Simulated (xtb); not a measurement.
The aim was a calculation of F$_{3}$Lu, charge +1, doublet, geometry from GFN2-xTB (such geometries of metal compounds can be far from the true shape) (the multiplicity is a formal guess), atoms displaced at random by about 0.06 Å a coordinate with GFN2-xTB (xtb).

xtb was given this input:
```
$ xtb mol.xyz --gfn 2 --chrg 1 --uhf 1 --opt --iterations 3 --json

# file mol.xyz
4

Lu    -0.04595053     0.02970541     0.05250915
F     -1.71153638    -0.95634009     0.10724752
F     -0.03927773     1.89691110    -0.77798674
F      1.65770773    -0.77511329     0.68397358
```

What the program printed (banner, timings and long lists left out):

```
          :  Broyden damping             0.4000000          :
          :  net charge                          1          :
          :  unpaired electrons                  1          :
          ...................................................

 iter      E             dE          RMSdq      gap      omega  full diag
   1      4.7928496  0.479285E+01  0.565E+01    0.23       0.0  T
   2    -12.9974199 -0.177903E+02  0.266E+01   28.51       1.0  T
   3    -13.5324046 -0.534985E+00  0.228E+01   16.00       1.0  T

   *** convergence criteria cannot be satisfied within 3 iterations ***

         #    Occupation            Energy/Eh            Energy/eV
      -------------------------------------------------------------
         1        2.0000           -1.2889050             -35.0729
       ...           ...                  ...                  ...
         6        2.0000           -1.0602998             -28.8522
         7        2.0000           -1.0012264             -27.2448
         8        2.0000           -1.0005928             -27.2275
         9        2.0000           -0.9995359             -27.1988
        10        1.8124           -0.9462379             -25.7484
        11        1.7497           -0.9458877             -25.7389
ERROR STOP

Error termination. Backtrace:
        12        1.4380           -0.9446087             -25.7041 (HOMO)
        13                         -0.3564452              -9.6994 (LUMO)
        14                         -0.3555334              -9.6746
        15                         -0.3499678              -9.5231
        16                         -0.3383357              -9.2066
        17                         -0.3341362              -9.0923
       ...                                ...                  ...
        21                          0.4144394              11.2775
      -------------------------------------------------------------
                  HL-Gap            0.5881635 Eh           16.0047 eV
             Fermi-level           -0.7976863 Eh          -21.7061 eV

########################################################################
[ERROR] Program stopped due to fatal error
-3- Single point calculation terminated
-2- xtb_calculator_singlepoint: Electronic structure method terminated
-1- scf: Self consistent charge iterator did not converge
########################################################################

abnormal termination of xtb
```

### Question
Why isn't this the intended calculation, and what should change?

### Answer
--iterations 3 is too few SCF cycles. The run doesn't converge: `-1- scf: Self consistent charge iterator did not converge`. Mend: leave the default.
```diff
-$ xtb mol.xyz --gfn 2 --chrg 1 --uhf 1 --opt --iterations 3 --json
+$ xtb mol.xyz --gfn 2 --chrg 1 --uhf 1 --opt --json
```
The mended run converges to -14.75706 Eh.
